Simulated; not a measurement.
Task: Valence configurations of Sg III (all share [Rn]). All-electron calculation, Dirac Kohn-Sham, PBEsol, spin-unpolarised, spherical densities, point nucleus; open shells fill j = l - 1/2 first. Program: a radial shooting solver on a logarithmic mesh with Libxc functionals. Order these by energy: 5f12 6d4 7s0.5 7p1.5; 5f13 6d3 7s2; 5f13 6d4 7s1; 5f14 6d3 7s0.5 7p0.5; 5f13 6d4 7s0.5 7p0.5; 5f14 6d3 7s1; 5f14 6d4; 5f14 6d2 7s1 7p1; 5f12 6d3 7s1 7p2; 5f14 6d2 7s2.

Result: From the lowest, in eV above it: 5f14 6d2 7s2 0.000; 5f14 6d3 7s1 0.560; 5f14 6d4 1.574; 5f14 6d3 7s0.5 7p0.5 3.677; 5f14 6d2 7s1 7p1 6.456; 5f13 6d4 7s1 26.629; 5f13 6d3 7s2 26.868; 5f13 6d4 7s0.5 7p0.5 29.862; 5f12 6d4 7s0.5 7p1.5 68.272; 5f12 6d3 7s1 7p2 73.873. NIST lists [Rn] 5f14 6d3 7s1 as the ground configuration; this level of theory puts 5f14 6d2 7s2 lower, by 0.560 eV. The energies are those of spherical spin-averaged densities, not of single terms.

Run times: 10 timed runs behind this needed 0.52 to 0.69 s of wall time each (median 0.57 s), on one thread (processor not recorded).
